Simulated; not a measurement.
Species: the holmium ion Ho10+. Configuration: [Kr] 4d10 4f(5/2: 6, 7/2: 0) 5s2 5p(1/2: 2, 3/2: 1) (not the ground configuration).

All-electron calculation, Dirac Kohn-Sham, PBE, spin-unpolarised, spherical densities, finite nucleus; Fermi nuclear charge, rms radius 5.2022 fm. Program: a radial shooting solver on a logarithmic mesh with Libxc functionals.

Energy parts (eV):
| part | energy |
|---|---|
| total | -342801.92 |
| kinetic | 377263.59 |
| electron-nucleus | -835481.20 |
| Hartree | 122605.52 |
| exchange-correlation | -7189.83 |

Orbitals (lengths in bohr, moments of r in powers of bohr; r(max) is where P^2 peaks):
orbital  occ.  eigenvalue (eV)      <r^2>   r(max)  small-component weight
1s1/2       2        -55621.20  0.0005883  0.01311                6.27e-02
2s1/2       2        -9465.655   0.009113  0.07480                1.40e-02
2p1/2       2        -9019.158   0.006584  0.05625                1.40e-02
2p3/2       4        -8162.512   0.007807  0.06237                1.29e-02
3s1/2       2        -2273.019    0.06029   0.2115                4.48e-03
3p1/2       2        -2077.550    0.05589   0.1990                4.42e-03
3p3/2       4        -1898.649    0.06277   0.2118                4.11e-03
3d3/2       4        -1563.147    0.04962   0.1676                3.99e-03
3d5/2       6        -1524.101    0.05153   0.1712                3.90e-03
4s1/2       2        -605.9868     0.2975   0.4822                1.47e-03
4p1/2       2        -527.8809     0.3092   0.4844                1.39e-03
4p3/2       4        -486.4013     0.3440   0.5108                1.28e-03
4d3/2       4        -357.1546     0.3776   0.5121                1.12e-03
4d5/2       6        -349.3861     0.3900   0.5203                1.09e-03
5s1/2       2        -210.2914      1.363    1.048                4.24e-04
4f5/2       6        -191.3175     0.4928   0.4910                7.95e-04
4f7/2       0        -189.9343     0.5004   0.4949                7.84e-04
5p1/2       2        -183.8630      1.535    1.103                3.81e-04
5p3/2       1        -174.9121      1.677    1.157                3.56e-04

The highest occupied level is 5p3/2 at -174.91 eV. The configuration is held as typed, so some empty levels lie below it. Summed over all electrons, <r^2> = 17.92 bohr^2, which gives a Langevin (diamagnetic) susceptibility term of -14.2 x 10^-6 cm^3/mol. The density falls to 0.001 e/bohr^3 at r = 2.42 bohr.

Timing: the run behind this took 0.19 s of wall time on one thread (processor not recorded).
